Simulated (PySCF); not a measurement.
BN (SMILES [B]=[N]), triplet, geometry from GFN2-xTB. Base run: PySCF with DF-B3LYP/aug-cc-pVDZ.

Input for PySCF:
```python
from pyscf import gto, scf, dft
import numpy

mol = gto.Mole()
mol.atom = '''
    B    -0.00000000   -0.00000000   -0.73991806
    N     0.00000000    0.00000000    0.52851290
'''
mol.basis = 'aug-cc-pvdz'
mol.spin = 2
mol.verbose = 4
mol.build()
print('smallest overlap eigenvalue', numpy.linalg.eigvalsh(mol.intor('int1e_ovlp'))[0])

mf = dft.UKS(mol)
mf.xc = 'b3lyp'
mf = mf.density_fit(auxbasis='def2-universal-jkfit')
mf.kernel()
```

Each row names what was changed in the base input (with any setting that the change needs). The remove_linear_dep_ rows call `scf.addons.remove_linear_dep_` with both `threshold` and `lindep`, which decides whether the removal is switched on, set to the value shown.

| change | ΔE vs base (mEh) | basis functions | orbitals kept | dipole (D) | SCF cycles | outcome |
|---|---|---|---|---|---|---|
| base | 0.000 | 46 | 46 | 2.10 | 10 | converged |
| remove_linear_dep_ threshold = 1e-2 | - | 46 | - | - | 50 | not converged |
| remove_linear_dep_ threshold = 1e-8 | 0.000 | 46 | 46 | 2.10 | 10 | converged |
| remove_linear_dep_ threshold = 1e-5 | 0.000 | 46 | 46 | 2.10 | 10 | converged |
| remove_linear_dep_ threshold = 1e-4 | 0.000 | 46 | 46 | 2.10 | 10 | converged |
| uncontracted = on (with mol.basis = 'unc-aug-cc-pvdz') | -5.762 | 70 | 70 | 2.11 | 10 | converged |
| cart = on | -2.250 | 50 | 50 | 2.10 | 10 | converged |
| remove_linear_dep_ threshold = 1e-6 | 0.000 | 46 | 46 | 2.10 | 10 | converged |
| remove_linear_dep_ threshold = 1e-3 | 0.000 | 46 | 46 | 2.10 | 10 | converged |

Open shells are given as the SCF converged; they aren't shown to be the lowest states, and a large step between rows can be another state.
